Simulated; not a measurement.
Task: Coulomb parameter of the 3d shell of the cobalt ion Co3+ in the model configuration [Ar] 3d5 4p1, as a second difference U = [E(n + 0.5) + E(n - 0.5) - 2 E(n)] / (0.5)^2 with all orbitals relaxed. "Bare": the charge of the atom changes with n. "Screened": the 4p shell takes up the change at fixed total charge, which measures U(3d,3d) + U(4p,4p) - 2 U(3d,4p). All-electron calculation, scalar-relativistic Kohn-Sham, PBE, spin-unpolarised, spherical densities, point nucleus. Program: a radial shooting solver on a logarithmic mesh with Libxc functionals. Estimate both.

Result: U(bare) = 20.570 eV, U(screened by 4p) = 6.406 eV, against the Slater integral F0(3d,3d) = 28.128 eV with frozen orbitals.

Cost: 5 timed runs behind this took 0.12 to 0.13 s of wall time each (median 0.13 s), on one thread (processor not recorded).
